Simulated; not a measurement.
Start from `NC(F)[SeH]` and change one atom or group to get `C=CC(N)[SeH]`.

PBE0-D4/def2-TZVP geometries, multiplicity 1. Each molecule was computed in one conformer, which needn't be the lowest.

Scalar relativity is left out up to krypton.

| property | `NC(F)[SeH]` |
| --- | --- |
| HOMO energy (PBE0/def2-TZVPP) / eV | -6.88 |
| HOMO energy (ωB97M-V/def2-TZVPP) / eV | -9.11 |
| HOMO–LUMO gap (PBE0/def2-TZVPP) / eV | 6.65 |
| size of the dipole moment (ωB97M-V/def2-TZVPP) / D | 1.97 |
| size of the dipole moment (PBE/def2-TZVPP) / D | 1.92 |
| LUMO energy (PBE/def2-TZVPP) / eV | -1.12 |

(1) What does the change do to each property? (Estimate.)

Results:

(1) The program gave:
```
                                          property  `C=CC(N)[SeH]`  shift
                HOMO energy (PBE0/def2-TZVPP) / eV           -6.52   0.36
             HOMO energy (ωB97M-V/def2-TZVPP) / eV           -8.70   0.41
              HOMO–LUMO gap (PBE0/def2-TZVPP) / eV            6.10  -0.55
size of the dipole moment (ωB97M-V/def2-TZVPP) / D            1.74  -0.23
    size of the dipole moment (PBE/def2-TZVPP) / D            1.69  -0.23
                 LUMO energy (PBE/def2-TZVPP) / eV           -1.38  -0.26
```

With PBE0 the HOMO rises by 0.36 eV and the LUMO falls by 0.18 eV, so the gap narrows by about 0.54 eV. PBE moves the HOMO by 0.29 eV and ωB97M-V by 0.41 eV. Dipoles are sizes alone; their direction can turn.

Spin–orbit coupling is left out; it splits and shifts lone-pair levels of the heavy atoms by tenths of an eV.

Positive LUMOs are unbound, so they and the gaps depend on the basis.

Wall-clock times of runs on species here (8 to 12 atoms): PBE0-D4/def2-TZVPP single point (2 runs), 1.4 to 1.9 s each on 2 to 4 threads; B97M-V/def2-TZVPP single point, 4.4 s on 2 threads; wB97M-V/def2-TZVPP single point (2 runs), 5 to 6.5 s each on 2 to 4 threads; PBE0-D4/def2-TZVP relaxation (2 runs), 19 to 24 s each on 2 to 4 threads; PBE0-D4/def2-TZVP vibrational analysis, 78 s on 2 threads. They ran on AMD EPYC 9B45 or Intel Xeon Platinum 8581C. The hosts were shared with other jobs. The program was a development build.
